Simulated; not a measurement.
The curium ion Cm59+, configuration [Kr] 4d1.

Method: non-relativistic Kohn-Sham, PBE, spin-polarised, spherical densities, point nucleus; open shells are filled with parallel spins first (spin-orbit coupling, left out, can overturn this in heavy ions); relativity is left out, which matters for an element this heavy; computed with a radial shooting solver on a logarithmic mesh with Libxc functionals.

Energy parts (eV):
part                       energy
total                  -696784.05
kinetic                 696726.01
electron-nucleus      -1509795.84
Hartree                 125206.48
exchange-correlation     -8920.70

Orbitals (lengths in bohr, moments of r in powers of bohr; r(max) is where P^2 peaks; r(90%) holds 90 % of the orbital's charge):
orbital,occ.,eigenvalue (eV),<r^2>,r(90%),r(max),<r>
1s up,1,-113119.8,0.0003312,0.0280,0.01046,0.01575
1s down,1,-113119.7,0.0003312,0.0280,0.01046,0.01575
2s up,1,-22555.78,0.005054,0.101,0.05648,0.06571
2s down,1,-22553.82,0.005054,0.101,0.05648,0.06571
2p up,3,-21967.91,0.003707,0.0892,0.04369,0.05538
2p down,3,-21966.40,0.003706,0.0892,0.04369,0.05538
3s up,1,-8097.780,0.02919,0.232,0.1509,0.1603
3s down,1,-8096.572,0.02918,0.232,0.1509,0.1602
3p up,3,-7820.500,0.02648,0.224,0.1411,0.1516
3p down,3,-7819.372,0.02647,0.224,0.1411,0.1516
3d up,5,-7314.649,0.01983,0.200,0.1096,0.1309
3d down,5,-7313.139,0.01982,0.200,0.1096,0.1309
4s up,1,-4005.825,0.1071,0.434,0.3079,0.3090
4s down,1,-4001.475,0.1072,0.434,0.3079,0.3091
4p up,3,-3878.064,0.1042,0.431,0.3019,0.3036
4p down,3,-3873.644,0.1042,0.431,0.3020,0.3037
4d up,1,-3653.085,0.09562,0.419,0.2840,0.2894
4d down,0,-3648.525,0.09567,0.419,0.2840,0.2895

The highest occupied level is 4d up at -3653.1 eV. Virial ratio -V/T = 2.00008. The electron density at the nucleus is 6.404e+05 e/bohr^3. The spin density at the nucleus is -2.185 e/bohr^3 (1s -0.414, 2s -1.890, 3s -3.416, 4s 3.534). Summed over all electrons, <r^2> = 1.384 bohr^2, which gives a Langevin (diamagnetic) susceptibility term of -1.1 x 10^-6 cm^3/mol.

Timing: the calculation behind this took 0.14 s of wall time on one thread (processor not recorded).
